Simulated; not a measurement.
All-electron atom: Cm21+ in [Xe] 4f14 5d7 (the NIST ground configuration). Calculated with a radial shooting solver on a logarithmic mesh with Libxc functionals: Dirac Kohn-Sham, exchange-only PBE, spin-unpolarised, spherical densities, finite nucleus; open shells fill j = l - 1/2 first; Fermi nuclear charge, rms radius 5.8153 fm.

Normalised radial functions P(r) = r R(r) (large component), r in bohr:

| r | 5s1/2 |
|---|---|
| 0.0006788 | 0.1401 |
| 0.000891 | 0.1661 |
| 0.00116 | 0.1942 |
| 0.001511 | 0.2244 |
| 0.001983 | 0.2564 |
| 0.002582 | 0.2858 |
| 0.003362 | 0.3095 |
| 0.004413 | 0.3218 |
| 0.005747 | 0.3135 |
| 0.007483 | 0.2751 |
| 0.009822 | 0.1932 |
| 0.01279 | 0.0657 |
| 0.01665 | -0.1045 |
| 0.02186 | -0.2975 |
| 0.02846 | -0.4442 |
| 0.03706 | -0.4669 |
| 0.04865 | -0.2787 |
| 0.06335 | 0.1072 |
| 0.08249 | 0.5272 |
| 0.1083 | 0.6598 |
| 0.141 | 0.2437 |
| 0.1836 | -0.5235 |
| 0.241 | -0.9539 |
| 0.3138 | -0.4231 |
| 0.4086 | 0.7422 |
| 0.5363 | 1.5503 |
| 0.6983 | 1.3766 |
| 0.9093 | 0.6968 |
| 1.193 | 0.1886 |
| 1.554 | 0.0264 |
| 2.024 | 0.0015 |

5s1/2: eigenvalue -808.12 eV, 4 radial nodes at r = 0.0143, 0.0594, 0.154, 0.347 bohr, <r> = 0.598 bohr, 90 % of the charge inside 0.839 bohr.

The run behind this took 0.14 s (wall time) on one thread (processor not recorded).
